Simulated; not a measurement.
Results of a calculation; reference values are marked as such.
Correlation energies from several functionals, in hartree. Species: Po22+ [Kr] 4d10 4f14 5s2; Li [He] 2s1; C2+ [He] 2s2. Code: a radial shooting solver on a logarithmic mesh with Libxc functionals. Model: non-relativistic Kohn-Sham, PBE, spin-polarised, spherical densities, point nucleus. Every spin shell is full or empty, so the densities are truly spherical. Functionals are evaluated on that one density, not self-consistently.

functional    Po22+         Li        C2+
PW92        -7.2594   -0.15072   -0.27400
PZ          -7.2744   -0.15009   -0.27374
LYP         -3.5723  -0.053766   -0.11461
P86         -4.6493  -0.052195   -0.10780
AM05        -6.8475   -0.13163   -0.24033
OP (B88)    -3.5322  -0.061891   -0.12166
TPSS        -4.0673  -0.049222  -0.097704
revTPSS     -4.0905  -0.052254   -0.10271
r2SCAN      -4.0882  -0.046039  -0.096550

Cost: 3 timed runs behind this took 0.12 to 0.32 s of wall time each, on one thread (processor not recorded).
